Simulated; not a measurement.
Initial-state core-level shifts of the seaborgium ion Sg+ when its valence configuration changes from [Rn] 5f14 6d3 7s2. Method: Dirac Kohn-Sham, PBE, spin-unpolarised, spherical densities, point nucleus; open shells are shared between the two j in proportion to 2j + 1; computed with a radial shooting solver on a logarithmic mesh with Libxc functionals. Shifts are changes of the shell-averaged eigenvalues in eV (positive: less bound).

| valence | 3s | 4d | 5s | 5d |
|---|---|---|---|---|
| 5f14 6d4 7s1 | +1.563 | +1.558 | +1.555 | +1.575 |
| 5f14 6d3 7s1 7p1 | -1.843 | -1.844 | -1.844 | -1.838 |
| 5f14 6d3 7p2 | -3.609 | -3.613 | -3.611 | -3.600 |
| 5f13 6d4 7s2 | -7.986 | -7.809 | -7.520 | -6.825 |
| 5f14 6d1 7p4 | -10.710 | -10.691 | -10.666 | -10.680 |
| 5f14 6d4 7s0.5 7p0.5 | +0.658 | +0.651 | +0.649 | +0.671 |
| 5f14 6d2 7s1 7p2 | -5.384 | -5.378 | -5.369 | -5.377 |
| 5f12 6d5 7s2 | -16.203 | -15.804 | -15.158 | -13.690 |
| 5f13 6d3 7s2 7p1 | -11.701 | -11.513 | -11.212 | -10.525 |

Cost: 10 timed runs behind this needed 0.31 to 0.37 s of wall time each (median 0.34 s), on one thread (processor not recorded).
